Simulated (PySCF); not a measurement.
**Structure revision by computed shifts**

A compound C$_{7}$H$_{8}$O$_{2}$Si gives the data below (simulated from a calculation) and was assigned the structure `C=CC(=O)C1=CC(=O)[SiH2]C1`.

13C{1H} NMR (computed): δ 188.3 (C), 185.4 (C), 152.7 (C), 146.2 (CH), 136.5 (CH), 131.8 (CH), 20.3 (CH2).

1H NMR (600 MHz, computed): δ 6.98 (m, 1H), 6.71 (d, 1H), 6.06 (d, 1H), 4.01 (t, 3H), 2.08 (q, 2H).

[PySCF 2.14.0 with density-fitted response routines: GFN2-xTB structure; PBE0/pcSseg-1 with gauge-including orbitals; single conformer; no relativistic terms; rapidly exchanging positions averaged; no solvent]

δ = σ(ref) − σ, references computed at the same level: 1H (σ = 31.72 ppm), 13C (σ = 186.93 ppm) vs TMS.

Question: Compare with the shifts computed for the proposed structure, pairing carbons in order of shift.

Answer: Mapped SMILES: `[CH2:1]=[CH:2][C:3](=[O:4])[C:5]1=[CH:6][C:7](=[O:8])[SiH2:9][CH2:10]1` (H(Xn): hydrogen on atom n).

```csv
atom,computed for proposal,given list,difference
C7,241.2,188.3,+52.9
C3,198.2,185.4,+12.8
C5,180.3,152.7,+27.6
C6,146.8,146.2,+0.6
C1,142.8,136.5,+6.3
C2,139.9,131.8,+8.1
C10,12.8,20.3,-7.5
```

The rms difference is 23.6 ppm and the largest +52.9 ppm at C7 (carbonyl carbon). The carbon types in order of shift don't match either: C, C, C, CH, CH2, CH, CH2 for the proposal against C, C, C, CH, CH, CH, CH2 in the data. The proposal doesn't fit.

Question: Which isomer fits?

Answer: `O=C1C=CC=C(C[SiH3])C1=O`.

1. Carbon types of the structure: 3 × C, 3 × CH, 1 × CH2, leaving 3 H on heteroatoms.
2. δC 188.3, 185.4: ketone carbonyl carbon; the double bond to the heteroatom, with no lone-pair donor beside it, deshields it most.
3. δC 152.7, 131.8: α carbon of a C=C–C=O unit; as expected for a trigonal carbon in a double bond.
4. δC 146.2, 136.5: β carbon of a C=C–C=O unit; conjugation with the carbonyl draws π density from the β position.
5. δH 6.06: hydrogen on an α carbon of a C=C–C=O unit; attached to an sp2 carbon and in the plane of the double bond.

Other isomers checked: C=c1oc(=C)c(C=O)c1[SiH3] (rms 29.5 ppm); O=Cc1ccccc1O[SiH3] (rms 39.0 ppm).

The shifts were computed for this structure.

Shifts are as computed. Against solution values, carbons near 30 ppm lie about +3 ppm off and those near 130 ppm about +5 ppm. Of 1211 compounds with measured shifts, 218 miss one by over three times the rms of a fit or turn the order of signals round; such compounds aren't used in these exercises. No couplings were computed; multiplicities are counted from neighbouring protons, with m where these are inequivalent, close in shift, in a saturated or five-membered ring or joined by F or P, and br s for small geminal =CH2 splittings.

Timing: 4 timed runs behind this (PBE0/pcSseg-1 NMR shielding; inputs of 18 atoms) needed 42 to 91 s of wall time each, on one thread of various Arm Neoverse and Intel Xeon processors (where recorded). Some hosts were shared, so the times are rough.
